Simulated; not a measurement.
Wavefunction ladder for CH4BrNSi (`C=N[SiH2]Br`)

```
atom   x (Å)   y (Å)   z (Å)
  C1  -0.830   1.237  -0.412
  N2  -0.283   0.635   0.549
 Si3   0.707  -0.773   0.333
 Br4  -0.305  -2.480   1.314
  H5  -0.742   0.932  -1.467
  H6  -1.443   2.126  -0.227
  H7   0.896  -1.125  -1.101
  H8   2.001  -0.551   1.011
```

The species carries charge 0 and has multiplicity 1. Correlated methods include outer-core shells of Br, which these sets cover unevenly. Scalar relativity is left out up to krypton. The geometry is a stationary point of PBE0-D4/def2-TZVP. It is one conformer, not always the lowest. Frozen core, restricted reference, the Gaussian-basis code of the program.

```csv
basis,HF (Eh),MP2 corr.,CCSD corr.,(T),CCSD(T) total
def2-SVP,-2955.55556,-0.61691,-0.65068,-0.01910,-2956.22534
def2-TZVPP,-2956.08979,-0.75267,-0.78404,-0.03173,-2956.90556
def2-QZVPP,-2956.15281,-1.10484,–,–,–
```

Wall-clock times of runs on this molecule (8 atoms): PBE0-D4/def2-SVP single point, 0.85 s; PBE0-D4/def2-TZVP vibrational analysis, 72 s. They ran on 4 threads of Arm Neoverse V2. The hosts were shared, so the times are rough. The program was a development build.
